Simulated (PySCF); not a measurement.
C5H9BF2.
Bonds: F1–B2, B2–F3, B2–C4, C4–C5, C5–C6, C6–C7, C7–C8, C6–C8. Hydrogens: H9, H10 on C4; H11, H12 on C5; H13 on C6; H14, H15 on C7; H16, H17 on C8.

All values: wB97X-D/def2-SVPD (PySCF, non-relativistic), on one gas-phase PBE0-D3(BJ)/def2-SVP geometry that isn't relaxed in the solvent. The solvent is an IEF-PCM continuum (cavity from Bondi-type radii × 1.2), and excitations are vertical TDDFT with non-equilibrium linear response and a frozen core. Only the electrostatic response of the medium enters.

Gas-phase singlets (H = HOMO, L = LUMO):

```csv
state,E (eV),λ (nm),f,leading configurations
S1,8.184,151,0.005,"H→L 42%, H→L+2 36%, H→L+3 13%"
S2,8.306,149,0.012,"H→L+1 44%, H-2→L+1 25%, H-1→L+1 10%"
S3,8.446,147,0.002,"H-1→L+2 52%, H-1→L 29%"
S4,8.539,145,0.006,"H→L+4 40%, H→L+3 30%, H→L 13%"
S5,8.672,143,0.033,"H→L+2 41%, H→L+3 27%, H→L 12%"
```

**Question.** What are the lowest 5 singlets in cyclohexane (ε = 2.017)?

**Answer.** 
```
state  E (eV)  λ (nm)      f               leading configurations  change by rank (eV)
   S1   8.194     151  0.006        H→L 38%, H→L+2 36%, H→L+3 12%               +0.010
   S2   8.274     150  0.017  H→L+1 44%, H-2→L+1 24%, H-1→L+1 10%               -0.032
   S3   8.456     147  0.004   H-1→L+2 53%, H-1→L 25%, H-1→L+3 8%               +0.010
   S4   8.550     145  0.009        H→L+4 49%, H→L+3 17%, H→L 14%               +0.011
   S5   8.653     143  0.037      H→L+3 32%, H→L+2 23%, H→L+1 14%               -0.019
```

**Question.** How do the frontier levels move from gas to cyclohexane?

**Answer.** 
```
orbital  gas (eV)  solvent (eV)  change (eV)
 LUMO+2      2.69          2.79        +0.10
 LUMO+1      2.29          2.35        +0.06
   LUMO      1.90          1.95        +0.05
   HOMO    -10.03         -9.92        +0.11
 HOMO-1    -10.30        -10.20        +0.10
 HOMO-2    -11.34        -11.23        +0.11
 HOMO-3    -11.99        -11.86        +0.13
```

The HOMO–LUMO gap goes from 11.93 to 11.87 eV.

Shape of the structure used: `[F:1][B:2]([F:3])[CH2:4][CH2:5][CH:6]1[CH2:7][CH2:8]1`: F1–B2–C4–C5 -3°, B2–C4–C5–C6 -179°, C4–C5–C6–C7 82°.

Of two timed runs behind this (TDDFT wB97X-D/def2-SVPD; inputs of 17 atoms), the shorter needed 40 s of wall time and the longer 2.7 min, on one thread of Arm Neoverse V2. The hosts were shared, so the times are rough.
